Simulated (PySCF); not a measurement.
Zr(C5H4NH2)Cl3: computed shieldings and shifts

Zr(C5H4NH2)Cl3, C5H6Cl3NZr.

Geometry:
| atom | x (Å) | y (Å) | z (Å) |
| --- | --- | --- | --- |
| Zr1 | 0.576 | 0.002 | -1.352 |
| C2 | -0.895 | -0.011 | 0.697 |
| N3 | -2.260 | -0.024 | 0.563 |
| C4 | -0.041 | -1.148 | 0.749 |
| C5 | 1.299 | -0.693 | 0.894 |
| C6 | 1.286 | 0.715 | 0.893 |
| C7 | -0.063 | 1.143 | 0.748 |
| H8 | -2.684 | 0.818 | 0.194 |
| H9 | -2.667 | -0.873 | 0.191 |
| H10 | -0.367 | -2.185 | 0.707 |
| H11 | 2.183 | -1.327 | 0.961 |
| H12 | 2.157 | 1.366 | 0.957 |
| H13 | -0.409 | 2.174 | 0.703 |
| Cl14 | 2.810 | 0.002 | -2.110 |
| Cl15 | -0.477 | 1.866 | -2.365 |
| Cl16 | -0.481 | -1.859 | -2.364 |

GIAO calculations in PySCF 2.14.0 with density-fitted response routines on the PBE0-D3(BJ)/def2-SVP structure: isolated species, scalar relativity only through the core potential, equivalent atoms averaged; basis pcSseg-1 (def2-TZVP on Zr).

Q: Give the isotropic shieldings (ppm) with KT2, PBE0.

A: 
| atoms | environment | KT2 | PBE0 |
| --- | --- | --- | --- |
| Cl14/Cl15/Cl16 | chlorine bonded to Zr | 489 | 523 |
| N3 | nitrogen bonded to C, 2 H | 182.6 | 188.5 |
| C2 | carbon bonded to 2 C, N, Zr | 48.4 | 40.0 |
| C5/C6 | carbon bonded to 2 C, Zr, H | 76.3 | 68.4 |
| C4/C7 | carbon bonded to 2 C, Zr, H | 87.6 | 80.9 |
| H11/H12 | hydrogen on a carbon bonded to 2 C, Zr | 25.21 | 25.10 |
| H10/H13 | hydrogen on a carbon bonded to 2 C, Zr | 25.50 | 25.41 |
| H8/H9 | hydrogen on a nitrogen bonded to C | 27.72 | 27.85 |
| HOMO–LUMO gap (eV) | – | 3.04 | 4.92 |

Q: And the chemical shifts, against references computed in the same way?

A: 
```json
{"atoms": "Cl14/Cl15/Cl16", "nucleus, reference": "35Cl, HCl", "KT2": "454", "PBE0": "420"}
{"atoms": "N3", "nucleus, reference": "15N, NH3", "KT2": "81.7", "PBE0": "77.2"}
{"atoms": "C2", "nucleus, reference": "13C, TMS", "KT2": "134.8", "PBE0": "144.4"}
{"atoms": "C5/C6", "nucleus, reference": "13C, TMS", "KT2": "106.9", "PBE0": "116.0"}
{"atoms": "C4/C7", "nucleus, reference": "13C, TMS", "KT2": "95.6", "PBE0": "103.5"}
{"atoms": "H11/H12", "nucleus, reference": "1H, TMS", "KT2": "5.97", "PBE0": "6.17"}
{"atoms": "H10/H13", "nucleus, reference": "1H, TMS", "KT2": "5.68", "PBE0": "5.85"}
{"atoms": "H8/H9", "nucleus, reference": "1H, TMS", "KT2": "3.46", "PBE0": "3.41"}
```

Q: Which part of the shielding of Cl14/Cl15/Cl16 depends on the functional?

A: Diamagnetic: KT2 1152, PBE0 1150 ppm; paramagnetic: KT2 -663, PBE0 -626 ppm. The diamagnetic part, set mainly by inner electrons, hardly moves; the paramagnetic part goes with low-lying magnetically allowed excitations and carries the spread.

Zr is described by an effective core potential, so it has no shielding of its own here; spin–orbit effects on the atoms bonded to it, which can be large, are absent, and the values of these neighbours are rough. The averaged Cl atoms aren't alike in the static structure (σ from 413 to 528 ppm); the average presumes fast exchange among these sites. Experimental scales use liquid or dissolved standards, which lie at an offset from isolated NH3 (liquid NH3: subtract about 20 ppm).

Wall times with 16 atoms in the input: KT2/pcSseg-1 Zr:def2-TZVP NMR shielding, 1.7 min; PBE0/pcSseg-1 Zr:def2-TZVP NMR shielding, 1.7 min. They ran on one thread of Arm Neoverse V1. This isn't a like-for-like benchmark. The hosts were shared with other jobs.
